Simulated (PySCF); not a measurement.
C5H8FNSi.
Cartesian coordinates in Å at the GFN2-xTB level; atoms count from 1:
```
atom  x, y, z in Å
C1     2.2705   -1.0327   -0.1363
C2     1.2228   -0.3924   -0.6576
C3     1.2595    0.0491   -1.9945
N4     1.2414    0.4283   -3.0775
Si5   -0.3772   -0.0163    0.3014
C6    -0.6213    1.8502    0.5006
C7    -1.8474   -0.9408   -0.4521
F8    -0.1006   -0.6419    1.7784
H9     3.1650   -1.2314   -0.7070
H10    2.2561   -1.3760    0.8841
H11   -1.5031    2.0669    1.0965
H12   -0.7449    2.3366   -0.4620
H13    0.2310    2.3085    0.9954
H14   -2.7505   -0.7773    0.1287
H15   -1.6661   -2.0121   -0.4836
H16   -2.0429   -0.6098   -1.4674
```

Computed at PBE0/pcSseg-1 (PySCF, non-relativistic), with Q(14N) = 0.02044 b: N4, 14N (I = 1): χzz = -4.602 MHz, η = 0.030.

Problem. Find the zero-field quadrupole resonance frequencies of 14N at N4.

Solution. From ν± = (3/4)|χ|(1 ± η/3) and ν0 = |χ|η/2: ν+ 3.486 MHz, ν− 3.417 MHz, ν0 0.069 MHz (nitrile nitrogen).

In a crystal, neighbours and librations shift these lines. Isolated species at its GFN2-xTB geometry (one conformer only). GFN2-xTB bond lengths can be off by several hundredths of an ångström, more for odd bonds, and the gradients follow them. The basis is small and wasn't made for field gradients, so the couplings can be 20 % off.

Timing: the PBE0/pcSseg-1 NMR shielding run behind this (16 atoms in its input) took 52 s on one thread of Arm Neoverse N1, with a peak memory of 0.83 GiB. The host was shared, so the time is rough.
